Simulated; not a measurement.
The lawrencium ion Lr2+, 101 electrons, occupied as [Rn] 5f14 7s1. Calculated with a radial shooting solver on a logarithmic mesh with Libxc functionals: Dirac Kohn-Sham, PBEsol, spin-unpolarised, spherical densities, finite nucleus; Fermi nuclear charge, rms radius 5.95 fm (estimated from 0.836 A^(1/3) + 0.57 fm).

Unscreened Slater integrals over Kohn-Sham orbitals (hartree). Large and small components are both included.

integral            value
F0(7s1/2,7s1/2)   0.30174
F0(7s1/2,5f7/2)   0.38101
G3(7s1/2,5f7/2)  0.021421
F0(7s1/2,5f5/2)   0.38210
G3(7s1/2,5f5/2)  0.020089
F0(7s1/2,6p3/2)   0.36281
G1(7s1/2,6p3/2)  0.053424
F0(5f7/2,5f7/2)   0.90727
F2(5f7/2,5f7/2)   0.44763
F4(5f7/2,5f7/2)   0.29209
F6(5f7/2,5f7/2)   0.21451
F0(5f7/2,5f5/2)   0.92190
F2(5f7/2,5f5/2)   0.45533
F4(5f7/2,5f5/2)   0.29737
G2(5f7/2,5f5/2)   0.45442
G4(5f7/2,5f5/2)   0.29688
G6(5f7/2,5f5/2)   0.21816
F0(5f7/2,6p3/2)   0.66493
F2(5f7/2,6p3/2)   0.27341
G2(5f7/2,6p3/2)   0.16156
G4(5f7/2,6p3/2)   0.12094
F0(5f5/2,5f5/2)   0.93720
F2(5f5/2,5f5/2)   0.46386
F4(5f5/2,5f5/2)   0.30332
F0(5f5/2,6p3/2)   0.67007
F2(5f5/2,6p3/2)   0.26952
G2(5f5/2,6p3/2)   0.15218
G4(5f5/2,6p3/2)   0.11502
F0(6p3/2,6p3/2)   0.57301
F2(6p3/2,6p3/2)   0.31282

The run behind this took 0.25 s of wall time on one thread (processor not recorded).
